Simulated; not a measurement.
Reaction (cleavage of the Si–Sn bond): `CC[SiH2][SnH3]` + H₂S → `CC[SiH2]S` + `[SnH4]`

Calculated with an electronic-structure code (gas phase, PBE0-D4/def2-TZVP geometries, no zero-point term in ΔE). CCSD(T)/CBS adds triple-zeta CCSD(T) − MP2 to the extrapolated MP2 energy (def2 sets, frozen cores). This one scheme is used for every species. Functionals use def2-TZVPP. B3LYP here is the variant with VWN-RPA as its local correlation; programs differ in this. Elements past krypton have def2 core potentials. For Sn outer-core shells are correlated without core-valence functions, which leaves a few kJ/mol of doubt a bond. One conformer a species, not always the lowest.

`CC[SiH2][SnH3]`:

Cartesian coordinates in Å:
```
C 1.001 0.217 1.608
C 1.261 -0.613 0.355
Si 0.417 0.060 -1.188
Sn -2.129 0.162 -0.901
H -0.063 0.250 1.855
H 1.335 1.250 1.479
H 1.525 -0.193 2.475
H 2.335 -0.666 0.147
H 0.928 -1.646 0.502
H 0.912 1.436 -1.480
H 0.728 -0.795 -2.368
H -2.758 -1.373 -0.480
H -2.905 0.662 -2.339
H -2.587 1.251 0.335
```

H₂S:

```xyz
3

S     0.018   -0.618    0.040
H     0.548    0.274   -0.810
H    -0.566    0.343    0.770
```

`CC[SiH2]S`:

Z-matrix (Å, degrees):
```
C
C 1 1.527
H 1 1.093 2 111.4
H 1 1.093 2 111.5 3 120.0
H 1 1.093 2 111.4 3 -120.0
Si 2 1.871 1 112.8 3 -60.7
H 2 1.095 1 111.0 3 60.6
H 2 1.096 1 110.5 3 178.1
S 6 2.143 2 113.0 1 178.5
H 6 1.489 2 109.5 1 -58.0
H 6 1.486 2 111.0 1 62.3
H 9 1.344 6 94.7 2 64.1
```

`[SnH4]`:

Cartesian coordinates in Å:
```
Sn 0.000 0.000 0.000
H 1.189 0.402 -1.152
H -1.514 0.583 -0.520
H 0.398 0.708 1.498
H -0.073 -1.693 0.174
```

```csv
level,ΔE (kJ/mol),difference from CCSD(T)/CBS
PBE-D4,-27.3,0.5
r2SCAN-D4,-34.8,-7.0
B3LYP-D4,-31.1,-3.3
ωB97X-V,-35.4,-7.6
ωB97M-V,-36.1,-8.3
B2PLYP,-35.4,-7.6
PBE,-29.5,-1.7
r2SCAN,-35.6,-7.8
PBE0,-32.2,-4.4
MP2/def2-TZVPP,-34.5,-6.7
SCS-MP2/def2-TZVPP,-36.1,-8.3
CCSD(T)/def2-TZVPP,-32.3,-4.5
MP2/def2-QZVPP,-31.9,-4.1
HF/CBS(def2),-44.6,-16.8
MP2/CBS(def2),-30.1,-2.3
CCSD/CBS(def2),-28.3,-0.5
CCSD(T)/CBS,-27.8,0
```

Largest T1 diagnostic among the species: 0.013.

In def2-TZVPP, CCSD(T) changes the Hartree–Fock value by +12.5 kJ/mol (the triples alone add +0.5 kJ/mol) and MP2 changes it by +10.2 kJ/mol. The D4 term adds +3.4 kJ/mol with B3LYP and +2.3 kJ/mol with PBE0; it sums over pairs of atoms, weighted by their polarisabilities, and B3LYP, whose exchange is more repulsive, gets the larger term.

CCSD(T)/CBS has its own doubt, a few kJ/mol and more with outer-core shells, so smaller differences from it don't rank the levels.

Wall-clock times of runs on species here (3 to 14 atoms): PBE0-D4/def2-TZVPP single point (4 runs), 0.25 to 3 s each on 2 to 4 threads, plus one NVIDIA H100 GPU for one of the runs; B97M-V/def2-TZVPP single point (3 runs), 0.55 to 7.5 s each on 2 to 4 threads; CCSD(T)/def2-TZVPP single point (4 runs), 0.3 to 68 s each on 2 to 4 threads, plus one NVIDIA H100 GPU for one of the runs; PBE0-D4/def2-TZVP vibrational analysis (3 runs), 2.9 s to 2.6 min each on 2 to 4 threads. They ran on AMD EPYC 7R13 or Intel Xeon Platinum 8259CL (where recorded). Some hosts and some GPUs were shared, so the times are rough. The program was a development build.
